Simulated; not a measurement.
Input (B3LYP-D3(BJ)/def2-TZVP):

Input:
```yaml
crystal:
  periodic: [false, false, false]
  atoms:
    - {symbol: Te, position_ang: [0.01177019, 0.80376903, 0.00019238]}
    - {symbol: H, position_ang: [-1.17754521, -0.42475477, 0.00523204]}
    - {symbol: H, position_ang: [1.11597256, -0.42135126, 0.01306487]}
basis:
  gaussian:
    orbitals: def2-TZVP
hamiltonian:
  xc: b3lyp
  dispersion: d3bj
magnetization: {spin_polarized: true, initial_magnetization: 2}
relax: {f_tol: 0.002, max_steps: 150}
```

Output:

```
WARN dft: RAYON_NUM_THREADS=1 ignored (pool sized by the plan → 1); use --threads N
Functional definition: B3LYP
integrals: 0.01 GiB planned
511 factors; their error is unknown
mean field: 0.17 GiB planned
mean field evaluation 1: about -7324.0374 eV, gradient 7.2e0 eV
mean field evaluation 2: about -7324.2577 eV, gradient 5.2e0 eV
mean field evaluation 4: about -7324.4173 eV, gradient 2.2e-1 eV
mean field evaluation 8: about -7324.5204 eV, gradient 5.4e-2 eV
mean field evaluation 16: about -7324.5204 eV, gradient 2.5e-5 eV
mean field -7324.52042475 eV, -269.1711608714 hartree, gradient 2.5e-5 eV, S^2 2.004762; 2 other end points of the search recorded, 0 dependent functions left out
the calculation of the forces begins
reference -7324.52060680 eV, -269.1711675613 hartree; 14, 12 occupied and 48, 50 virtual orbitals, 511 factors
relax step   1: F+E_penalty+E_count = -7324.57395207 eV  Δ(F+E_penalty+E_count) = +0.000e0 eV  max|allowed force component| = 3.482e0 eV/Å  Δτ_max = 0.0000 Å  (44 SCF iters, accepted)
these checks for a lower state are left out or cut short: starts, cluster_reference, orbital_swaps, neighbouring_geometries, increment
integrals: 0.01 GiB planned
511 factors; their error is unknown
mean field: 0.16 GiB planned
mean field evaluation 32: about -7324.8362 eV, gradient 2.0e-5 eV
mean field -7324.83620941 eV, -269.1827657434 hartree, gradient 2.0e-5 eV, S^2 2.008893; 0 other end points of the search recorded, 0 dependent functions left out
the calculation of the forces begins
reference -7324.83639190 eV, -269.1827724498 hartree; 14, 12 occupied and 48, 50 virtual orbitals, 511 factors
relax step   2: F+E_penalty+E_count = -7324.89087526 eV  Δ(F+E_penalty+E_count) = -3.169e-1 eV  max|allowed force component| = 6.887e-1 eV/Å  Δτ_max = 0.1944 Å  (40 SCF iters, accepted)
these checks for a lower state are left out or cut short: starts, cluster_reference, orbital_swaps, neighbouring_geometries, increment
integrals: 0.01 GiB planned
511 factors; their error is unknown
mean field: 0.16 GiB planned
mean field -7324.89513577 eV, -269.1849312472 hartree, gradient 5.3e-5 eV, S^2 2.008546; 0 other end points of the search recorded, 0 dependent functions left out
the calculation of the forces begins
reference -7324.89532234 eV, -269.1849381037 hartree; 14, 12 occupied and 48, 50 virtual orbitals, 511 factors
relax step   3: F+E_penalty+E_count = -7324.94996049 eV  Δ(F+E_penalty+E_count) = -5.909e-2 eV  max|allowed force component| = 6.607e-1 eV/Å  Δτ_max = 0.0889 Å  (35 SCF iters, accepted)
these checks for a lower state are left out or cut short: starts, cluster_reference, orbital_swaps, neighbouring_geometries, increment
integrals: 0.01 GiB planned
511 factors; their error is unknown
mean field: 0.16 GiB planned
mean field -7325.00360587 eV, -269.1889174500 hartree, gradient 2.7e-5 eV, S^2 2.008275; 0 other end points of the search recorded, 0 dependent functions left out
the calculation of the forces begins
reference -7325.00379795 eV, -269.1889245086 hartree; 14, 12 occupied and 48, 50 virtual orbitals, 511 factors
relax step   4: F+E_penalty+E_count = -7325.06484677 eV  Δ(F+E_penalty+E_count) = -1.149e-1 eV  max|allowed force component| = 7.373e-1 eV/Å  Δτ_max = 0.1446 Å  (38 SCF iters, accepted)
these checks for a lower state are left out or cut short: starts, cluster_reference, orbital_swaps, neighbouring_geometries, increment
integrals: 0.01 GiB planned
511 factors; their error is unknown
mean field: 0.16 GiB planned
mean field -7325.03767456 eV, -269.1901694513 hartree, gradient 2.1e-5 eV, S^2 2.007246; 0 other end points of the search recorded, 0 dependent functions left out
the calculation of the forces begins
reference -7325.03786813 eV, -269.1901765646 hartree; 14, 12 occupied and 48, 50 virtual orbitals, 511 factors
relax step   5: F+E_penalty+E_count = -7325.10368121 eV  Δ(F+E_penalty+E_count) = -3.883e-2 eV  max|allowed force component| = 1.314e0 eV/Å  Δτ_max = 0.1937 Å  (38 SCF iters, accepted)
these checks for a lower state are left out or cut short: starts, cluster_reference, orbital_swaps, neighbouring_geometries, increment
integrals: 0.01 GiB planned
511 factors; their error is unknown
mean field: 0.16 GiB planned
mean field evaluation 64: about -7325.0877 eV, gradient 1.1e-5 eV
mean field -7325.08769189 eV, -269.1920075541 hartree, gradient 4.5e-6 eV, S^2 2.007058; 0 other end points of the search recorded, 0 dependent functions left out
the calculation of the forces begins
reference -7325.08788752 eV, -269.1920147433 hartree; 14, 12 occupied and 48, 50 virtual orbitals, 511 factors
relax step   6: F+E_penalty+E_count = -7325.15225050 eV  Δ(F+E_penalty+E_count) = -4.857e-2 eV  max|allowed force component| = 3.556e-1 eV/Å  Δτ_max = 0.1347 Å  (37 SCF iters, accepted)
these checks for a lower state are left out or cut short: starts, cluster_reference, orbital_swaps, neighbouring_geometries, increment
integrals: 0.01 GiB planned
511 factors; their error is unknown
mean field: 0.16 GiB planned
mean field -7325.09746469 eV, -269.1923666979 hartree, gradient 2.4e-5 eV, S^2 2.007118; 0 other end points of the search recorded, 0 dependent functions left out
the calculation of the forces begins
reference -7325.09765921 eV, -269.1923738464 hartree; 14, 12 occupied and 48, 50 virtual orbitals, 511 factors
relax step   7: F+E_penalty+E_count = -7325.16251087 eV  Δ(F+E_penalty+E_count) = -1.026e-2 eV  max|allowed force component| = 6.882e-2 eV/Å  Δτ_max = 0.0421 Å  (35 SCF iters, accepted)
these checks for a lower state are left out or cut short: starts, cluster_reference, orbital_swaps, neighbouring_geometries, increment
integrals: 0.01 GiB planned
511 factors; their error is unknown
mean field: 0.16 GiB planned
mean field -7325.10100457 eV, -269.1924967860 hartree, gradient 1.3e-5 eV, S^2 2.006952; 0 other end points of the search recorded, 0 dependent functions left out
the calculation of the forces begins
reference -7325.10119661 eV, -269.1925038437 hartree; 14, 12 occupied and 48, 50 virtual orbitals, 511 factors
relax step   8: F+E_penalty+E_count = -7325.16571872 eV  Δ(F+E_penalty+E_count) = -3.208e-3 eV  max|allowed force component| = 9.214e-2 eV/Å  Δτ_max = 0.0621 Å  (35 SCF iters, accepted)
these checks for a lower state are left out or cut short: starts, cluster_reference, orbital_swaps, neighbouring_geometries, increment
integrals: 0.01 GiB planned
511 factors; their error is unknown
mean field: 0.16 GiB planned
mean field -7325.10371530 eV, -269.1925964038 hartree, gradient 1.5e-5 eV, S^2 2.007173; 0 other end points of the search recorded, 0 dependent functions left out
the calculation of the forces begins
reference -7325.10390659 eV, -269.1926034334 hartree; 14, 12 occupied and 48, 50 virtual orbitals, 511 factors
relax step   9: F+E_penalty+E_count = -7325.16920949 eV  Δ(F+E_penalty+E_count) = -3.491e-3 eV  max|allowed force component| = 2.773e-2 eV/Å  Δτ_max = 0.0639 Å  (36 SCF iters, accepted)
these checks for a lower state are left out or cut short: starts, cluster_reference, orbital_swaps, neighbouring_geometries, increment
integrals: 0.01 GiB planned
511 factors; their error is unknown
mean field: 0.16 GiB planned
mean field evaluation 96: about -7325.1036 eV, gradient 2.8e-1 eV
mean field -7325.10381684 eV, -269.1926001350 hartree, gradient 1.8e-5 eV, S^2 2.007284; 0 other end points of the search recorded, 0 dependent functions left out
the calculation of the forces begins
reference -7325.10400827 eV, -269.1926071701 hartree; 14, 12 occupied and 48, 50 virtual orbitals, 511 factors
relax step  10: F+E_penalty+E_count = -7325.16956106 eV  Δ(F+E_penalty+E_count) = -3.516e-4 eV  max|allowed force component| = 7.364e-3 eV/Å  Δτ_max = 0.0196 Å  (36 SCF iters, accepted)
these checks for a lower state are left out or cut short: starts, cluster_reference, orbital_swaps, neighbouring_geometries, increment
integrals: 0.01 GiB planned
511 factors; their error is unknown
mean field: 0.16 GiB planned
mean field -7325.10384534 eV, -269.1926011826 hartree, gradient 1.9e-5 eV, S^2 2.007275; 0 other end points of the search recorded, 0 dependent functions left out
the calculation of the forces begins
reference -7325.10403655 eV, -269.1926082093 hartree; 14, 12 occupied and 48, 50 virtual orbitals, 511 factors
relax step  11: F+E_penalty+E_count = -7325.16963009 eV  Δ(F+E_penalty+E_count) = -6.903e-5 eV  max|allowed force component| = 1.544e-3 eV/Å  Δτ_max = 0.0089 Å  (36 SCF iters, accepted)
these checks for a lower state are left out or cut short: starts, cluster_reference, orbital_swaps, neighbouring_geometries, increment
integrals: 0.01 GiB planned
511 factors; their error is unknown
mean field: 0.16 GiB planned
mean field -7325.10382006 eV, -269.1926002536 hartree, gradient 1.9e-5 eV, S^2 2.007282; 0 other end points of the search recorded, 0 dependent functions left out
the calculation of the forces begins
reference -7325.10401123 eV, -269.1926072790 hartree; 14, 12 occupied and 48, 50 virtual orbitals, 511 factors
relax step  12: F+E_penalty+E_count = -7325.16963360 eV  Δ(F+E_penalty+E_count) = -3.511e-6 eV  max|allowed force component| = 2.085e-4 eV/Å  Δτ_max = 0.0029 Å  (37 SCF iters, accepted)
integrals: 0.01 GiB planned
511 factors; their error is unknown
mean field: 0.16 GiB planned
mean field evaluation 128: about -7324.9928 eV, gradient 6.2e-1 eV
mean field -7325.10382006 eV, -269.1926002536 hartree, gradient 1.9e-5 eV, S^2 2.007282; 2 other end points of the search recorded, 0 dependent functions left out
the calculation of the forces begins
reference -7325.10401123 eV, -269.1926072790 hartree; 14, 12 occupied and 48, 50 virtual orbitals, 511 factors
Total energy: -7325.16982478 eV, -269.1950258821 hartree
Atom 0 at     0.277760     1.030719    -0.000580 Å, force     0.000208    -0.000114     0.000002 eV/Å
Atom 1 at    -1.503802    -0.705056     0.006194 Å, force    -0.000151    -0.000089     0.000000 eV/Å
Atom 2 at     1.176239    -0.368000     0.012876 Å, force    -0.000057     0.000203    -0.000002 eV/Å
Dipole moment:     0.238929     0.194348    -0.000623 e Å
```
